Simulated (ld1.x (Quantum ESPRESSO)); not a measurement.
**uranium: what ld1.x (Quantum ESPRESSO) 7.5 does with a changed input**

Command:

```bash
ld1.x < U.in > U.out
```

Input:

```
&input
   title='U', zed=92., rel=1, dft='WC', iswitch=3,
   config='[Rn] 5f3 6d1 7s1 7p0',
   nld=4, rlderiv=3.95, eminld=-6.0, emaxld=5.0, deld=0.02
 /
 &inputp
   pseudotype=3, lpaw=.true., tm=.true., lloc=-1, rcloc=1.85,
   nlcc=.true.,
   which_augfun='BESSEL', rmatch_augfun=0.95,
   file_pseudopw='U.UPF', file_wfcaegen='ae.wfc', file_wfcncgen='nc.wfc', file_beta='beta', file_chi='chi', file_wfcusgen='us.wfc'
 /
8
6S  1  0   2.00   0.00  1.85  2.05  0.0
7S  2  0   1.00   0.00  1.85  2.05  0.0
6P  2  1   6.00   0.00  3.00  3.65  0.0
7P  3  1   0.00   0.00  3.00  3.65  0.0
6D  3  2   1.00   0.00  2.25  2.85  0.0
6D  3  2   0.00   1.20  2.25  2.85  0.0
5F  4  3   3.00   0.00  1.10  1.45  0.0
5F  4  3   0.00  -0.05  1.10  1.45  0.0
 &test
   configts(1)='6s2 6p6 6d1 7s1 7p0'
 /
```

This is an input that runs to its end, with one change: 5f left out of the test configuration.

**Question.** How does the run end?

**Answer.** The program stops in the test that follows the generation: "new_paw_hamiltonian: negative rho".

```
      Wfc-us  6D rcutus= 2.867  Estimated cut-off energy=    13.83 Ry
      Wfc-us  6D rcutus= 2.867  Estimated cut-off energy=    23.20 Ry
      Wfc-us  5F rcutus= 1.460  Estimated cut-off energy=    73.18 Ry
      Wfc-us  5F rcutus= 1.460  Estimated cut-off energy=    75.55 Ry

     Required augmentation: BESSEL   radius:    0.950000
     Suggested rho cutoff for augmentation: 169.76 Ry

     Estimated PAW energy =-1024.064500 Ryd

     ------------------- End of pseudopotential generation -------------------

     Computing logarithmic derivative in   3.94315

       Warning: n=1, l=0 expected 0 nodes, found 2
       Setting wfc to zero for this iteration
       (This warning will only be printed once per wavefunction)

       Zero norm: self consistency problem; state:  1 (l=  0, j=0.0)

       Warning: n=2, l=1 expected 0 nodes, found 2
       Setting wfc to zero for this iteration
       (This warning will only be printed once per wavefunction)

       Zero norm: self consistency problem; state:  2 (l=  1, j=0.0)

       Warning: n=3, l=2 expected 0 nodes, found 1
       Setting wfc to zero for this iteration
       (This warning will only be printed once per wavefunction)

       Zero norm: self consistency problem; state:  3 (l=  2, j=0.0)

 %%%%%%%%%%%%%%%%%%%%%%%%%%%%%%%%%%%%%%%%%%%%%%%%%%%%%%%%%%%%%%%%%%%%%%%%%%%%%%
     Error in routine new_paw_hamiltonian (1):
     negative rho
 %%%%%%%%%%%%%%%%%%%%%%%%%%%%%%%%%%%%%%%%%%%%%%%%%%%%%%%%%%%%%%%%%%%%%%%%%%%%%%

     stopping ...
```

Timing: of two timed runs behind this (1 unconverged or failed), the shorter lasted 1.9 s of wall time and the longer 7.9 s, on one thread (processor not recorded).
